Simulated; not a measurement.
A set of 12 reactions (hydrogenolysis), with CCSD(T)/CBS values in kJ/mol:

```
                                                  reaction      ΔE
                             `CBC(C)C` + H₂ → `CBCC` + CH₄   -71.9
   `[F][SnH2][O]C(F)(F)F` + H₂ → `[F][SnH3]` + `OC(F)(F)F`    28.1
`CC1=[N+](C)[AlH2-][N]1C` + H₂ → `C/C=N/C` + `C[NH][AlH2]`    71.1
              `FC[SiH2][ZnH]` + H₂ → `[ZnH2]` + `FC[SiH3]`     6.8
 `C[N]([GeH3])[SiH](O)F` + H₂ → `O[SiH2]F` + `C[NH][GeH3]`    71.1
          `Cl[CH2][AlH][Cl]` + H₂ → `[CH3][AlH][Cl]` + HCl   -85.1
             `FC([SiH3])O[SiH3]` + H₂ → `FCO[SiH3]` + SiH₄   -50.5
       `O[B-]1(Cl)OC=CC=[O+]1` + H₂ → `C=COB(O)Cl` + `C=O`    32.6
                   `Fc1ccc[nH]1` + H₂ → `c1cc[nH]c1` + H–F  -116.7
                             `CC(N)CN` + H₂ → `CCCN` + NH₃   -80.9
               `[OH][GaH][SeH]` + H₂ → `[OH][GaH2]` + H₂Se    92.4
             `[CH3][Zn][CH2]O` + H₂ → `[CH3][ZnH]` + CH₃OH   -58.2
```

Program: an electronic-structure code. Geometries: PBE0-D4/def2-TZVP. ΔE: electronic, gas phase. CBS: MP2 limit from def2 TZ/QZ plus the TZ coupled-cluster correction, frozen cores. This one scheme is used for every species. Functionals use def2-TZVPP. B3LYP here is the variant with VWN-RPA as its local correlation; programs differ in this. def2 core potentials past Kr. For Ga, Ge, Se, Sn outer-core shells are correlated without core-valence functions, which leaves a few kJ/mol of doubt a bond. Scalar relativity is left out up to krypton. One conformer a species, not always the lowest. Close contacts that the SMILES don't draw, and that count in the energies: Al···Cl 2.46 Å in `Cl[CH2][AlH][Cl]`.

Question: Give the mean, mean absolute and largest difference (level minus CCSD(T)/CBS, kJ/mol) for: PBE-D4, r2SCAN-D4, PBE0-D4, B2PLYP, PBE, PBE0, B3LYP, MP2/def2-TZVPP, SCS-MP2/def2-TZVPP, CCSD/def2-TZVPP, MP2/def2-QZVPP, SCS-MP2/def2-QZVPP, MP2/CBS(def2), CCSD/CBS(def2). (An estimate is asked.)

Answer: the program gave:
```json
{"level": "PBE-D4", "mean": "6.0", "mean absolute": "8.5", "largest": "25.5"}
{"level": "r2SCAN-D4", "mean": "6.2", "mean absolute": "7.4", "largest": "30.5"}
{"level": "PBE0-D4", "mean": "1.5", "mean absolute": "6.8", "largest": "20.8"}
{"level": "B2PLYP", "mean": "-5.6", "mean absolute": "7.0", "largest": "-9.8"}
{"level": "PBE", "mean": "-0.9", "mean absolute": "7.9", "largest": "18.8"}
{"level": "PBE0", "mean": "-4.5", "mean absolute": "8.3", "largest": "-20.8"}
{"level": "B3LYP", "mean": "-10.7", "mean absolute": "13.1", "largest": "-21.6"}
{"level": "MP2/def2-TZVPP", "mean": "2.6", "mean absolute": "4.2", "largest": "10.4"}
{"level": "SCS-MP2/def2-TZVPP", "mean": "-3.6", "mean absolute": "4.0", "largest": "-10.0"}
{"level": "CCSD/def2-TZVPP", "mean": "-8.0", "mean absolute": "8.5", "largest": "-14.6"}
{"level": "MP2/def2-QZVPP", "mean": "3.9", "mean absolute": "4.9", "largest": "10.9"}
{"level": "SCS-MP2/def2-QZVPP", "mean": "-2.6", "mean absolute": "2.7", "largest": "-9.0"}
{"level": "MP2/CBS(def2)", "mean": "4.9", "mean absolute": "6.2", "largest": "12.2"}
{"level": "CCSD/CBS(def2)", "mean": "-5.7", "mean absolute": "5.7", "largest": "-12.8"}
```

The largest T1 diagnostic in the set is 0.017, for `O[B-]1(Cl)OC=CC=[O+]1` (customary mark 0.02).

CCSD(T)/CBS is a level of theory with its own doubt, and the functionals carry their triple-zeta basis error, so these figures describe this set and don't rank the functionals.

Wall times of runs on species here (2 to 18 atoms): PBE-D4/def2-TZVPP single point (37 runs), 0.1 to 20 s each on 2 to 8 threads, plus one NVIDIA H100 GPU for 2 of the runs; PBE0-D4/def2-TZVPP single point (37 runs), 0.05 to 20 s each on 2 to 8 threads, plus one NVIDIA H100 GPU for 2 of the runs; CCSD(T)/def2-QZVPP single point (10 runs), 0.15 to 87 s each on 2 threads, plus one NVIDIA H100 GPU for one of the runs; PBE0-D4/def2-TZVP relaxation (37 runs), 0.15 s to 2.4 min each on 2 to 8 threads, plus one NVIDIA H100 GPU for 4 of the runs; CCSD(T)/def2-TZVPP single point (33 runs), 0.1 s to 5.4 min each on 2 to 8 threads, plus one NVIDIA H100 GPU for 4 of the runs; PBE0-D4/def2-TZVP vibrational analysis (31 runs), 0.15 s to 4.8 min each on 2 to 8 threads, plus one NVIDIA H100 GPU for one of the runs. They ran on various AMD EPYC, Arm Neoverse and Intel Xeon processors (where recorded). Some hosts and some GPUs were shared, so the times are rough. The program was a development build.
